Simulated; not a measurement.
# Molecular dynamics of CH$_{4}$BSSi, charge +1

Input file:

```yaml
crystal:
  periodic: [false, false, false]
  atoms:
    - { symbol: B, position_ang: [-0.91, 0.58371, -0.383007] }
    - { symbol: C, position_ang: [0.334014, 1.160508, 0.204762] }
    - { symbol: Si, position_ang: [1.160698, -0.321692, 0.33808] }
    - { symbol: S, position_ang: [-0.316807, -1.276771, -0.956164] }
    - { symbol: H, position_ang: [-2.034707, 0.865674, -0.559577] }
    - { symbol: H, position_ang: [0.498066, 2.157423, 0.564186] }
    - { symbol: H, position_ang: [2.254223, -1.059035, 0.952653] }
    - { symbol: H, position_ang: [-0.985486, -2.109828, -0.160933] }
total_charge: 1
basis:
  gaussian: { orbitals: "6-31G*" }
hamiltonian:
  xc: hf
md:
  timestep: 1.0
  n_steps: 500
  ensemble: nvt_nose_hoover
  temperature: 1000.0
  initial_velocities: maxwell_boltzmann
  seed: 617449
  nose_hoover: { tau: 300.0, chain_length: 1 }
scf:
  lower_state_search: "off"
```

Run as:

```bash
$ dft run input.yaml --threads 1 --pin off --max-ram 2048MiB --backend cpu --events-out ev --progress --plain --runs-dir out
```

It starts from a relaxed structure.

Output, in part (step lines, the closing report, with atoms numbered from 0):

```
md step     0: t =     0.00 fs  T =  1000.0 K  F+E_penalty+E_count = -20436.07262771 eV  E_kin = 0.775560 eV  conserved = -20435.29706772 eV  (21 SCF iters)
md step     1: t =     1.00 fs  T =   936.7 K  F+E_penalty+E_count = -20436.02009049 eV  E_kin = 0.726497 eV  conserved = -20435.29359395 eV  (22 SCF iters)
md step     2: t =     2.00 fs  T =   796.0 K  F+E_penalty+E_count = -20435.90595111 eV  E_kin = 0.617311 eV  conserved = -20435.28864113 eV  (22 SCF iters)
md step     3: t =     3.00 fs  T =   667.8 K  F+E_penalty+E_count = -20435.80398771 eV  E_kin = 0.517956 eV  conserved = -20435.28603648 eV  (22 SCF iters)
md step     4: t =     4.00 fs  T =   602.3 K  F+E_penalty+E_count = -20435.75429048 eV  E_kin = 0.467156 eV  conserved = -20435.28714602 eV  (23 SCF iters)
md step     5: t =     5.00 fs  T =   580.8 K  F+E_penalty+E_count = -20435.74090548 eV  E_kin = 0.450418 eV  conserved = -20435.29050906 eV  (22 SCF iters)
md step     6: t =     6.00 fs  T =   541.4 K  F+E_penalty+E_count = -20435.71325114 eV  E_kin = 0.419905 eV  conserved = -20435.29338137 eV  (22 SCF iters)
md step     7: t =     7.00 fs  T =   436.4 K  F+E_penalty+E_count = -20435.63087365 eV  E_kin = 0.338421 eV  conserved = -20435.29250357 eV  (22 SCF iters)
[... lines left out ...]
md step   497: t =   497.00 fs  T =   870.3 K  F+E_penalty+E_count = -20435.56372954 eV  E_kin = 0.674973 eV  conserved = -20435.29160444 eV  (26 SCF iters)
md step   498: t =   498.00 fs  T =   832.5 K  F+E_penalty+E_count = -20435.52765564 eV  E_kin = 0.645649 eV  conserved = -20435.28596014 eV  (26 SCF iters)
md step   499: t =   499.00 fs  T =   808.2 K  F+E_penalty+E_count = -20435.50706350 eV  E_kin = 0.626841 eV  conserved = -20435.28524405 eV  (26 SCF iters)
md step   500: t =   500.00 fs  T =   823.1 K  F+E_penalty+E_count = -20435.51855572 eV  E_kin = 0.638326 eV  conserved = -20435.28631539 eV  (26 SCF iters)
Total energy: -20435.51855572 eV, -750.9914552306 hartree
Atom 0 at    -0.603239     2.105237     0.234417 Å, force    -0.375284     0.157028    -0.831922 eV/Å
Atom 1 at    -0.259431     0.810246     0.616591 Å, force    -1.253786     1.912560     1.840234 eV/Å
Atom 2 at     0.895194    -0.212257    -0.063717 Å, force     2.604900    -0.033656    -0.801038 eV/Å
Atom 3 at    -0.014422    -1.808142    -0.900320 Å, force     1.995584    -1.228858    -2.329426 eV/Å
Atom 4 at    -1.047342     3.020017    -0.363610 Å, force     0.357401     0.066894     0.636593 eV/Å
Atom 5 at    -1.061605     0.346241     1.183047 Å, force    -0.157403    -0.118517    -0.113311 eV/Å
Atom 6 at     2.384386     0.115957    -0.244992 Å, force    -1.487346    -0.413179    -0.013486 eV/Å
Atom 7 at     1.018160    -1.920080    -1.887960 Å, force    -1.684066    -0.342272     1.612355 eV/Å
Dipole moment:     0.239880     0.765775     0.021238 e Å
```

The steps, from the saved trajectory:

```
time (fs)  T (K)  potential energy less start (eV)  conserved less start (meV/atom)
      0.0   1000                             0.000                             0.00
     16.0    530                             0.374                             1.11
     32.0    267                             0.583                             1.49
     48.0    309                             0.550                             1.18
     64.0    673                             0.265                             0.40
     80.0    674                             0.271                             0.56
     96.0    736                             0.240                             1.57
    112.0   1292                            -0.185                             0.79
    128.0   1103                            -0.023                             1.05
    144.0   1052                             0.024                             0.49
    160.0    654                             0.346                             1.05
    176.0    614                             0.387                             1.26
    192.0    551                             0.439                             0.83
    208.0    771                             0.278                             0.80
    224.0    803                             0.268                             1.02
    240.0   1200                            -0.018                             1.17
    256.0   1171                             0.028                             1.60
    272.0   1336                            -0.091                             0.32
    288.0    688                             0.430                             0.68
    304.0    605                             0.508                             1.12
    320.0    990                             0.228                             1.64
    336.0    775                             0.406                             1.25
    352.0   1003                             0.238                             0.38
    368.0   1197                             0.116                             1.09
    384.0   1115                             0.206                             1.42
    400.0   1243                             0.122                             0.71
    416.0    857                             0.436                             0.57
    432.0    832                             0.476                             1.40
    448.0    684                             0.614                             2.11
    464.0    871                             0.476                             1.21
    480.0    975                             0.405                             0.42
    496.0    838                             0.531                             0.50
```

The run went to its last step. The conserved energy stayed within 2.3 meV per atom of its start (net change 1.3 meV per atom), so the integration is sound. A run of 0.5 ps of so small a system gives no equilibrium averages. The orbitals stay closed-shell, which can raise the energy where a bond breaks towards radicals; this wasn't checked here. Limits of this set-up: the dipole of an ion depends on the origin.

Parted: B1–Si3 2.37 → 2.78 Å, B1–S4 2.04 → 4.12 Å. Pairs count as bonded within 1.25 times the sum of covalent radii (0.12 Å more for H–H).

Last frame:

```xyz
8
Properties=species:S:1:pos:R:3
B -0.603 2.105 0.234
C -0.259 0.810 0.617
Si 0.895 -0.212 -0.064
S -0.014 -1.808 -0.900
H -1.047 3.020 -0.364
H -1.062 0.346 1.183
H 2.384 0.116 -0.245
H 1.018 -1.920 -1.888
```

Run time: 8.7 min on 1 thread of Arm Neoverse V2, with other jobs on the host, peak memory 0.13 GiB.
